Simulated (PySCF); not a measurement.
A GIAO shielding run with PySCF (density fitting, non-relativistic, gas phase) on `InChI=1S/C2H13ClN2Si3/c1-5-8(7-4)2-6-3/h5,8H,2,4,6-7H2,1H3/t8-/m1/s1`:

```
$ OMP_NUM_THREADS=1 python probes_run.py task.json out

{"job": {"kind": "nmr", "xc": "PBE0", "basis": "pcSseg-1"}, "charge": 0, "multiplicity": 1}
C      2.619876    -0.643520    -0.666964
N      1.407091    -0.792935     0.099352
Si    -0.079362    -0.031292    -0.304337
C     -1.268171    -0.519319     1.114840
Si    -1.792147    -2.327654     1.235344
Cl    -0.173394    -3.493221     1.606185
Si     0.304457     2.237326    -0.398835
N     -1.246580     2.993938    -0.299318
H      2.666779     0.368729    -1.063689
H      2.672000    -1.343300    -1.508556
H      3.490448    -0.808842    -0.028999
H      1.366274    -1.698616     0.545113
H     -0.722199    -0.564909    -1.541309
H     -2.166566     0.085596     1.003958
H     -0.816369    -0.211353     2.058141
H     -2.377268    -2.818903    -0.011329
H     -2.713531    -2.564694     2.348701
H      1.064777     2.631016    -1.609383
H      1.034456     2.857674     0.714240
H     -1.990202     2.662081    -0.891809
H     -1.289290     3.999140    -0.247117
```

Hardware: 1 thread of an Arm Neoverse V2, shared host. The job also computes population analyses, field gradients.

Q: How large is the calculation?

A: 98 electrons, 229 basis functions and 1276 auxiliary functions.

Q: How long does it take, and how much memory does it need?

A: 60 s of wall time, with 12 SCF cycles and 4 response iterations; peak memory 1.1 GiB. Times on a shared host scatter by some tens of per cent.
